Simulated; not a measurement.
The numbers below are computed, except where a source is named.
Orbital eigenvalues (eV) of the einsteinium ion Es3+, [Rn] 5f10, at several levels of relativity; Dirac values are averaged over j with weights 2j + 1. Spin-unpolarised spherical Kohn-Sham, BLYP, point nucleus unless stated (finite: rms radius 5.8505 fm), a radial shooting solver on a logarithmic mesh with Libxc functionals. A level marked "c x" has the speed of light scaled by that factor and shares open shells by 2j + 1; other Dirac levels either fill j = l - 1/2 first or share by 2j + 1.

\begin{tabular}{lrrrrr}
shell & non-rel. & Dirac, 2j+1 shares & Dirac, low j first & Dirac, c x 10 & change of magnitude, last against first (%) \\ \hline
4s & -1415.9 & -1858.0 & -1857.5 & -1419.0 & +0.22 \\
4p & -1270.2 & -1434.4 & -1433.9 & -1271.4 & +0.10 \\
4d & -997.27 & -987.28 & -986.83 & -997.23 & 0.00 \\
4f & -616.05 & -567.76 & -567.31 & -615.61 & -0.07 \\
5s & -329.71 & -447.74 & -447.35 & -330.52 & +0.25 \\
5p & -270.52 & -310.30 & -309.94 & -270.81 & +0.11 \\
5d & -165.47 & -160.76 & -160.45 & -165.43 & -0.02 \\
6s & -65.062 & -86.488 & -86.356 & -65.196 & +0.21 \\
6p & -48.392 & -53.540 & -53.455 & -48.423 & +0.06 \\
5f & -41.715 & -33.327 & -33.129 & -41.630 & -0.20 \\
6d (empty) & -24.619 & -23.491 & -23.460 & -24.606 & -0.05 \\
7s (empty) & -20.905 & -24.526 & -24.507 & -20.928 & +0.11 \\
\end{tabular}

Cost: 4 timed runs behind this took 0.14 to 0.22 s of wall time each, on one thread (processor not recorded).
